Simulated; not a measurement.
Harmonic frequencies (cm⁻¹) at PBE0-D4/def2-TZVP from the program: 151, 194, 276, 359, 403, 430, 580, 613, 616, 684, 741, 857, 920, 941, 1938, 2120, 3609, 3896.

Each molecule was computed in one conformer, which needn't be the lowest.

(1) Which molecule is it?
A. `[OH][GeH]1[NH][AlH]1`
B. `[NH2][GeH]1[O][AlH]1`
C. `[NH2][Al]1[O][GeH2]1`
D. `B[NH][AlH][Cl]`

## Answers

(1) A.

Wall times of runs on species here: PBE0-D4/def2-TZVP vibrational analysis (4 runs), 60 s to 2.9 min each. They ran on 2 threads of various Arm Neoverse and Intel Xeon processors. Shared hosts; development build.
